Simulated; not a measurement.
## Nudged elastic band run: CH5AlF2

The input (input.yaml):

```yaml
crystal:
  periodic: [false, false, false]
  atoms:
    - { symbol: Al, position_ang: [-0.097742, 0.166045, 0.176535] }
    - { symbol: F, position_ang: [-0.14583, 0.511139, 1.802819] }
    - { symbol: F, position_ang: [1.410698, 0.187508, -0.521909] }
    - { symbol: C, position_ang: [-1.701391, 0.023584, -0.87495] }
    - { symbol: H, position_ang: [-2.502151, -0.468143, -0.316287] }
    - { symbol: H, position_ang: [-2.071228, 1.012624, -1.162199] }
    - { symbol: H, position_ang: [-1.530057, -0.537979, -1.796861] }
    - { symbol: H, position_ang: [0.369673, -2.064437, 0.415306] }
    - { symbol: H, position_ang: [0.080729, -1.91384, 1.098047] }
basis:
  gaussian: { orbitals: def2-SVPD }
hamiltonian:
  xc: { name: BHLYP }
  dispersion: d4
neb:
  order_check: false
  images: 5
  f_tol: 0.05
  max_iterations: 60
  spring: 0.5
  final_atoms:
    - { symbol: Al, position_ang: [-0.16100298, -0.90126202, -0.16278588] }
    - { symbol: F, position_ang: [-0.13476545, -0.20189312, 1.79530815] }
    - { symbol: F, position_ang: [1.26298817, 0.05996014, -0.11626765] }
    - { symbol: C, position_ang: [-1.73246244, -0.08664573, -0.95159785] }
    - { symbol: H, position_ang: [-2.65388622, -0.49299431, -0.52168696] }
    - { symbol: H, position_ang: [-1.75046149, 0.99783028, -0.80918534] }
    - { symbol: H, position_ang: [-1.78144232, -0.27171862, -2.02970591] }
    - { symbol: H, position_ang: [0.10004817, -2.43551455, 0.01326315] }
    - { symbol: H, position_ang: [0.66368555, 0.24873894, 1.6031593] }
  initial_path:
    images:
      - { positions_ang: [[-0.097742, 0.166045, 0.176535], [-0.14583, 0.511139, 1.802819], [1.410698, 0.187508, -0.521909], [-1.701391, 0.023584, -0.87495], [-2.502151, -0.468143, -0.316287], [-2.071228, 1.012624, -1.162199], [-1.530057, -0.537979, -1.796861], [0.369673, -2.064437, 0.415306], [0.080729, -1.91384, 1.098047]] }
      - { positions_ang: [[-0.06235642, 0.10719452, 0.11145697], [-0.08784588, 0.36194191, 1.87516637], [1.42824782, 0.10066489, -0.63996947], [-1.70313732, 0.01267381, -0.91258804], [-2.42956446, -0.61819691, -0.45082135], [-2.14377553, 0.97308161, -1.01127528], [-1.52484817, -0.35943913, -1.89158694], [0.26444505, -1.96053347, 0.48722523], [0.0715359, -1.70088623, 1.2528935]] }
      - { positions_ang: [[-0.02697084, 0.04834404, 0.04637895], [-0.02986175, 0.21274481, 1.94751373], [1.44579765, 0.01382177, -0.75802993], [-1.70488364, 0.00176363, -0.95022607], [-2.35697791, -0.76825082, -0.58535569], [-2.21632306, 0.93353922, -0.86035157], [-1.51963935, -0.18089926, -1.98631287], [0.15921709, -1.85662994, 0.55914445], [0.06234281, -1.48793245, 1.40774]] }
      - { positions_ang: [[0.00841474, -0.01050644, -0.01869908], [0.02812237, 0.06354772, 2.0198611], [1.46334747, -0.07302134, -0.8760904], [-1.70662996, -0.00914656, -0.98786411], [-2.28439137, -0.91830473, -0.71989004], [-2.28887059, 0.89399683, -0.70942785], [-1.51443052, -0.00235939, -2.08103881], [0.05398914, -1.75272642, 0.63106368], [0.05314971, -1.27497868, 1.56258651]] }
      - { positions_ang: [[-0.04805784, -0.30742497, -0.06672801], [-0.02617357, -0.02493256, 1.94501011], [1.39656104, -0.02869418, -0.62281615], [-1.71524078, -0.03497961, -0.97577536], [-2.40755632, -0.77653459, -0.65382235], [-2.10940089, 0.92860798, -0.74268035], [-1.60343445, -0.0921458, -2.06392784], [0.06934215, -1.98032246, 0.42513017], [0.25666166, -0.7670728, 1.57611077]] }
      - { positions_ang: [[-0.10453041, -0.6043435, -0.11475695], [-0.08046951, -0.11341284, 1.87015913], [1.32977461, 0.01563298, -0.3695419], [-1.72385161, -0.06081267, -0.96368661], [-2.53072127, -0.63476445, -0.58775465], [-1.92993119, 0.96321913, -0.77593284], [-1.69243839, -0.18193221, -2.04681688], [0.08469516, -2.2079185, 0.21919666], [0.46017361, -0.25916693, 1.58963503]] }
      - { positions_ang: [[-0.16100298, -0.90126202, -0.16278588], [-0.13476545, -0.20189312, 1.79530815], [1.26298817, 0.05996014, -0.11626765], [-1.73246244, -0.08664573, -0.95159785], [-2.65388622, -0.49299431, -0.52168696], [-1.75046149, 0.99783028, -0.80918534], [-1.78144232, -0.27171862, -2.02970591], [0.10004817, -2.43551455, 0.01326315], [0.66368555, 0.24873894, 1.6031593]] }
```

Launched with:

```bash
$ dft run input.yaml --threads 4 --pin off --max-ram 5120MiB --backend cpu --events-out ev --progress --plain --runs-dir out
```

Output, in part (warnings, iteration lines, the closing report on the highest movable image, with atoms numbered from 0):

```
NEB end point (image 0): max|allowed force component| = 7.972e-3 eV/Å (the criterion of neb.relax_end_points is 1.000e-2)
NEB end point (image 6): max|allowed force component| = 7.937e-3 eV/Å (the criterion of neb.relax_end_points is 1.000e-2)
NEB iter   1: max|band force component| = 5.292e1 eV/Å  barrier→ = 8.4523 eV  barrier← = 7.3209 eV  Δτ_max = 0.2000 Å  (192 SCF iters)
NEB iter   2: max|band force component| = 3.513e1 eV/Å  barrier→ = 5.6617 eV  barrier← = 4.5303 eV  Δτ_max = 0.2000 Å  (180 SCF iters)
NEB iter   3: max|band force component| = 1.532e1 eV/Å  barrier→ = 2.6717 eV  barrier← = 1.5403 eV  Δτ_max = 0.1962 Å  (180 SCF iters)
NEB iter   4: max|band force component| = 7.202e0 eV/Å  barrier→ = 1.8505 eV  barrier← = 0.7191 eV  Δτ_max = 0.1990 Å  (170 SCF iters)
NEB iter   5: max|band force component| = 2.569e0 eV/Å  barrier→ = 2.0224 eV  barrier← = 0.8910 eV  Δτ_max = 0.2000 Å  (164 SCF iters)
NEB iter   6: max|band force component| = 7.538e-1 eV/Å  barrier→ = 1.7081 eV  barrier← = 0.5767 eV  Δτ_max = 0.1932 Å  (171 SCF iters)
NEB iter   7: max|band force component| = 9.176e-1 eV/Å  barrier→ = 1.5278 eV  barrier← = 0.3964 eV  Δτ_max = 0.0997 Å  (159 SCF iters)
NEB iter   8: max|band force component| = 3.366e0 eV/Å  barrier→ = 1.5959 eV  barrier← = 0.4645 eV  Δτ_max = 0.0501 Å  (155 SCF iters)
NEB iter   9: max|band force component| = 3.993e-1 eV/Å  barrier→ = 1.4240 eV  barrier← = 0.2926 eV  CI = image 3  Δτ_max = 0.1004 Å  (157 SCF iters)
NEB iter  10: max|band force component| = 3.202e-1 eV/Å  barrier→ = 1.4410 eV  barrier← = 0.3096 eV  CI = image 3  Δτ_max = 0.0997 Å  (155 SCF iters)
NEB iter  11: max|band force component| = 5.794e-1 eV/Å  barrier→ = 1.4784 eV  barrier← = 0.3470 eV  CI = image 3  Δτ_max = 0.0504 Å  (156 SCF iters)
NEB iter  12: max|band force component| = 6.377e-1 eV/Å  barrier→ = 1.4763 eV  barrier← = 0.3449 eV  CI = image 3  Δτ_max = 0.1004 Å  (159 SCF iters)
NEB iter  13: max|band force component| = 2.867e-1 eV/Å  barrier→ = 1.5067 eV  barrier← = 0.3753 eV  CI = image 3  Δτ_max = 0.1271 Å  (157 SCF iters)
NEB iter  14: max|band force component| = 5.437e-1 eV/Å  barrier→ = 1.5556 eV  barrier← = 0.4242 eV  CI = image 3  Δτ_max = 0.0612 Å  (157 SCF iters)
NEB iter  15: max|band force component| = 3.214e-1 eV/Å  barrier→ = 1.5345 eV  barrier← = 0.4030 eV  CI = image 3  Δτ_max = 0.0310 Å  (158 SCF iters)
NEB iter  16: max|band force component| = 1.012e-1 eV/Å  barrier→ = 1.5279 eV  barrier← = 0.3964 eV  CI = image 3  Δτ_max = 0.0238 Å  (162 SCF iters)
NEB iter  17: max|band force component| = 1.137e-1 eV/Å  barrier→ = 1.5260 eV  barrier← = 0.3946 eV  CI = image 3  Δτ_max = 0.0119 Å  (160 SCF iters)
NEB iter  18: max|band force component| = 8.379e-2 eV/Å  barrier→ = 1.5250 eV  barrier← = 0.3936 eV  CI = image 3  Δτ_max = 0.0204 Å  (164 SCF iters)
NEB iter  19: max|band force component| = 2.652e-2 eV/Å  barrier→ = 1.5243 eV  barrier← = 0.3929 eV  CI = image 3  Δτ_max = 0.0000 Å  (303 SCF iters)
Total energy: -13142.26853994 eV, -482.9694606934 hartree
Atom 0 at    -0.029684    -0.440806    -0.132804 Å, force     0.009298    -0.017610     0.027740 eV/Å
Atom 1 at     0.044215     0.069738     1.711329 Å, force    -0.002259    -0.004507     0.016992 eV/Å
Atom 2 at     1.441011    -0.017815    -0.789770 Å, force     0.000087     0.004368    -0.011481 eV/Å
Atom 3 at    -1.714990    -0.035575    -0.974464 Å, force    -0.003382     0.026845     0.023687 eV/Å
Atom 4 at    -2.427584    -0.860716    -0.892295 Å, force    -0.002940    -0.007983     0.003521 eV/Å
Atom 5 at    -2.178289     0.836348    -0.499990 Å, force     0.006422    -0.009239    -0.017025 eV/Å
Atom 6 at    -1.591522     0.197140    -2.034693 Å, force    -0.004433    -0.001574    -0.020183 eV/Å
Atom 7 at     0.136404    -1.840643     0.807719 Å, force     0.002080     0.003994    -0.002765 eV/Å
Atom 8 at     0.133140    -0.991172     1.625469 Å, force    -0.004874     0.005707    -0.020485 eV/Å
Dipole moment:    -0.409861    -0.191297     0.120331 e Å
```

It converged. Neighbouring images differ by up to 1.4 eV, so the band resolves the path poorly. The order of the point at the top wasn't checked. The orbitals stay closed-shell, which can raise the energy where a bond breaks towards radicals; this wasn't checked here.

Final band (atoms are numbered from 1 in the order of the input):

```csv
image,path coordinate (Å),energy (eV),H8–H9 (Å),Al1–H8 (Å),F2–H9 (Å)
0,0.00,0.00,0.76,2.29,2.54
1,0.82,0.01,0.76,2.30,2.48
2,1.65,0.14,0.76,2.12,1.97
3,2.47,1.52,1.18,1.69,1.07
4,3.37,1.30,2.30,1.58,0.92
5,4.27,1.24,3.00,1.57,0.92
6,5.17,1.13,3.17,1.57,0.94
```

Time of the run: 3.8 min on 4 threads of Intel(R) Xeon(R) Platinum 8259CL CPU @ 2.50GHz (Skylake/Cascade Lake) (shared host), peak memory 0.33 GiB.
